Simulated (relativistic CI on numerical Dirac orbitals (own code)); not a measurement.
# Inner-shell lines of Ru XXVI

Computed by Dirac-Coulomb-Breit CI, orbitals from a KLI potential per configuration, model QED (radiative potential, 1s self-energy scaled to tabulated hydrogen-like ionisation energies), valence Slater integrals scaled by 0.9 (own radial code, finite nucleus).

Configuration list (outside the closed core 1s2 2p6 3s2 3p6): 2s²3d, 2s3d4p. Levels of other configurations are missing.

The table holds the strongest lines. The upper levels have an inner-shell vacancy. Auger decay, open to those above the ionisation limit, is not computed, and radiative decays to configurations outside the model are missing too. Absolute energies can be off by a few tenths of a per cent, so close lines can change order. LS names give the leading component, which can be well under half, for lower levels too. Brackets number the levels in order of energy.

```tsv
λ (Å)	Upper	Lower	A (s⁻¹)	gA (s⁻¹)
3.42779	2s3d4p ⁴F°3/2 [3]	2s²3d ²D5/2 [2]	6.65e+10	2.66e+11
3.42626	2s3d4p ⁴F°5/2 [5]	2s²3d ²D5/2 [2]	1.02e+12	6.10e+12
3.42543	2s3d4p ⁴D°3/2 [6]	2s²3d ²D5/2 [2]	5.64e+11	2.26e+12
3.42223	2s3d4p ⁴F°3/2 [3]	2s²3d ²D3/2 [1]	4.32e+12	1.73e+13
3.42155	2s3d4p ⁴D°5/2 [7]	2s²3d ²D5/2 [2]	3.78e+12	2.27e+13
3.42111	2s3d4p ⁴D°1/2 [4]	2s²3d ²D3/2 [1]	4.89e+12	9.78e+12
3.42109	2s3d4p ⁴F°7/2 [8]	2s²3d ²D5/2 [2]	5.73e+12	4.59e+13
3.4207	2s3d4p ⁴F°5/2 [5]	2s²3d ²D3/2 [1]	5.77e+12	3.46e+13
3.41988	2s3d4p ⁴D°3/2 [6]	2s²3d ²D3/2 [1]	3.83e+12	1.53e+13
3.41823	2s3d4p ⁴F°5/2 [10]	2s²3d ²D5/2 [2]	7.67e+11	4.60e+12
3.41655	2s3d4p ⁴F°7/2 [12]	2s²3d ²D5/2 [2]	7.59e+11	6.07e+12
3.4161	2s3d4p ⁴P°3/2 [13]	2s²3d ²D5/2 [2]	4.51e+11	1.80e+12
3.41601	2s3d4p ⁴D°5/2 [7]	2s²3d ²D3/2 [1]	7.78e+10	4.67e+11
3.41581	2s3d4p ²F°5/2 [14]	2s²3d ²D5/2 [2]	1.86e+12	1.12e+13
3.41432	2s3d4p ²D°3/2 [16]	2s²3d ²D5/2 [2]	4.77e+12	1.91e+13
3.41381	2s3d4p ²F°5/2 [17]	2s²3d ²D5/2 [2]	5.02e+12	3.01e+13
3.41305	2s3d4p ²D°3/2 [9]	2s²3d ²D3/2 [1]	8.33e+12	3.33e+13
3.4127	2s3d4p ⁴F°5/2 [10]	2s²3d ²D3/2 [1]	1.08e+12	6.48e+12
3.41202	2s3d4p ⁴P°5/2 [19]	2s²3d ²D5/2 [2]	7.07e+12	4.24e+13
3.41166	2s3d4p ²F°7/2 [20]	2s²3d ²D5/2 [2]	1.08e+13	8.60e+13
3.41142	2s3d4p ⁴P°1/2 [11]	2s²3d ²D3/2 [1]	2.08e+12	4.16e+12
3.41057	2s3d4p ⁴P°3/2 [13]	2s²3d ²D3/2 [1]	4.36e+12	1.74e+13
3.41028	2s3d4p ²F°5/2 [14]	2s²3d ²D3/2 [1]	1.68e+13	1.01e+14
3.40924	2s3d4p ²P°3/2 [21]	2s²3d ²D5/2 [2]	1.72e+13	6.88e+13
3.40896	2s3d4p ²P°1/2 [15]	2s²3d ²D3/2 [1]	1.60e+13	3.21e+13
3.4088	2s3d4p ²D°3/2 [16]	2s²3d ²D3/2 [1]	1.78e+12	7.12e+12
3.40829	2s3d4p ²F°5/2 [17]	2s²3d ²D3/2 [1]	1.34e+11	8.01e+11
3.40651	2s3d4p ⁴P°5/2 [19]	2s²3d ²D3/2 [1]	1.44e+11	8.64e+11
3.40555	2s3d4p ²D°5/2 [22]	2s²3d ²D5/2 [2]	5.13e+12	3.08e+13
3.40481	2s3d4p ²F°7/2 [23]	2s²3d ²D5/2 [2]	7.44e+12	5.95e+13
3.4045	2s3d4p ²P°3/2 [24]	2s²3d ²D5/2 [2]	1.65e+12	6.58e+12
3.40374	2s3d4p ²P°3/2 [21]	2s²3d ²D3/2 [1]	2.96e+11	1.18e+12
3.40006	2s3d4p ²D°5/2 [22]	2s²3d ²D3/2 [1]	7.00e+11	4.20e+12
3.39901	2s3d4p ²P°3/2 [24]	2s²3d ²D3/2 [1]	1.73e+12	6.92e+12
3.39726	2s3d4p ²P°1/2 [25]	2s²3d ²D3/2 [1]	1.70e+12	3.39e+12
```

The run behind this took 0.08 s on one thread (processor not recorded).
